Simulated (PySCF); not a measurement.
**What settings do to a single point of [Gd(MeCN)3]3+**

The sound run of [Gd(MeCN)3]3+ (singlet in the valence; each metal's 4f electrons, 7 of them, lie in its core potential, out of spins and levels) uses PySCF 2.14.0, RKS TPSS, Gd lcecp-1-SVP with ECP53, N def2-SVP, C def2-SVP, H def2-SVP; non-relativistic Hamiltonian with scalar-relativistic core potentials where named; density fitting; no spin-orbit coupling, grid (50, 194), threshold 1e-8 Eh and 55 cycles, at the relaxed geometry:

```xyz
19

Gd    0.0000    0.0000    0.0004
N     2.3104    0.0000    0.0000
C     3.4895    0.0000    0.0004
C     4.9246    0.0000    0.0008
H     5.2946    0.0000   -1.0453
H     5.2960    0.9058    0.5219
H     5.2960   -0.9059    0.5219
N    -1.1552    2.0009    0.0000
C    -1.7447    3.0220    0.0004
C    -2.4623    4.2648    0.0008
H    -2.6473    4.5853   -1.0453
H    -3.4325    4.1336    0.5219
H    -1.8635    5.0394    0.5219
N    -1.1552   -2.0009    0.0000
C    -1.7448   -3.0220    0.0004
C    -2.4623   -4.2648    0.0008
H    -2.6473   -4.5853   -1.0453
H    -1.8635   -5.0394    0.5219
H    -3.4325   -4.1335    0.5219
```

There Gd1 has a Mulliken charge of 1.83 e and the dipole about the centre of mass is 0.02 D. Each run below changes one thing and starts from free metal ions and neutral atoms unless it says otherwise; with 55 cycles, smearing, a level shift and second-order steps follow where DIIS fails, and their cycles count. Energy shifts count from the sound run. On f atoms grids over 110 angular points are at least (60, 302).

| change | outcome | cycles | energy shift (eV) | largest force component (eV/Å) | charge on Gd1 (e) | dipole about the centre of mass (D) |
| --- | --- | --- | --- | --- | --- | --- |
| grid (30, 86) | converged | 12 | -0.15 | 0.14 | 1.83 | 0.02 |
| start from a density of up to 30 smeared cycles (not counted) | converged | 9 | 0.0000 | 0.00 | 1.83 | 0.02 |
| all coordinates × 1.12 | converged | 13 | 6.76 | 8.36 | 1.93 | 0.01 |

How does the run with this change end: charge changed by +1, spin kept, limit 100 cycles?

outcome refused.

Forces carry noise of the integration grid, about 0.01 to 0.03 eV/Å.

No frequency check is given that shows the relaxed geometry to be a minimum. An lcecp potential fixes the number of 4f electrons, so in runs with it no electron can move into or out of that shell.

Time and hardware: 5 of the runs behind this (PySCF; inputs of 19 atoms) took 9.5 to 85 s of wall time each (median 19 s), on 4 threads of Arm Neoverse V2. The hosts were shared with other jobs.
